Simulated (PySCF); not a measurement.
Predicted microwave data (CAM-B3LYP/def2-SVPD in PySCF (dipole) on a GFN2-xTB geometry, gas phase) for one isomer of C4H10FNSi:

- Rotational constants: A = 3894, B = 1554, C = 1302 MHz
- Dipole components: |μa| = 1.94 D, |μb| = 0.53 D, |μc| = 1.39 D
- Inertial defect: -67.01 u·Å²
- κ: -0.81

Question: Which structure is it? (One computed conformer of each.)
A. `[F:1][C@@H:2]([SiH3:3])[C@H:4]1[CH2:5][CH2:6][NH:7]1` with F1–C2–C4–C5 155°, C2–C4–C5–C6 122°, C4–C5–C6–N7 -11°, C5–C6–N7–C4 12°, C2–C4–N7–C6 -130°
B. `[CH2:1]=[C:2]([CH3:3])[Si@@H:4]([F:5])[NH:6][CH3:7]` with C1–C2–Si4–F5 132°, C2–Si4–N6–C7 57°
C. `[CH3:1][N:2]1[CH2:3][C@H:4]([F:5])[CH2:6][SiH2:7]1` with C1–N2–C3–C4 169°, N2–C3–C4–F5 163°, C3–C4–C6–Si7 -36°, C4–C6–Si7–N2 18°
D. `[CH2:1]=[N:2][Si@@H:3]([CH2:4][CH3:5])[CH2:6][F:7]` with C1–N2–Si3–C4 119°, N2–Si3–C4–C5 178°, N2–Si3–C6–F7 -177°
E. `[CH3:1][C@@H:2]1[CH2:3][CH2:4][Si@H:5]([F:6])[NH:7]1` with C1–C2–C3–C4 -161°, C2–C3–C4–Si5 33°, C3–C4–Si5–F6 100°, C4–Si5–N7–C2 -10°

Answer: E. It is C[C@@H]1CC[Si@H](F)N1, an asymmetric top, point group C1. The candidates at the same level (rigid rotor, commonest isotopes):

| SMILES | A (MHz) | B (MHz) | C (MHz) | μa (D) | μb (D) | μc (D) | Δ (u·Å²) | point group | rotor |
| --- | --- | --- | --- | --- | --- | --- | --- | --- | --- |
| C[C@@H]1CC[Si@H](F)N1 | 3894 | 1554 | 1302 | 1.94 | 0.53 | 1.39 | -67.01 | C1 | asymmetric top |
| CN1C[C@H](F)C[SiH2]1 | 3478 | 1709 | 1213 | 1.83 | 0.11 | 0.26 | -24.19 | C1 | asymmetric top |
| C=N[Si@@H](CC)CF | 2565 | 1484 | 1015 | 2.46 | 0.68 | 0.38 | -39.55 | C1 | asymmetric top |
| C=C(C)[Si@@H](F)NC | 2360 | 1720 | 1324 | 0.36 | 2.09 | 0.29 | -126.42 | C1 | asymmetric top |
| F[C@@H]([SiH3])[C@H]1CCN1 | 3206 | 1723 | 1356 | 3.36 | 0.32 | 0.01 | -78.27 | C1 | asymmetric top |

`CN1C[C@H](F)C[SiH2]1` has A 11 % too low; `C=C(C)[Si@@H](F)NC` has A 39 % too low; `F[C@@H]([SiH3])[C@H]1CCN1` has A 18 % too low; `C=N[Si@@H](CC)CF` has A 34 % too low. No structure here is proved a minimum.

Cost: 5 timed runs behind this (TDDFT CAM-B3LYP/def2-SVPD; inputs of 17 atoms) took 1.9 to 2.5 min of wall time each (median 2.3 min), on one thread of Intel Xeon at 2.5 GHz. The hosts were shared with other jobs.
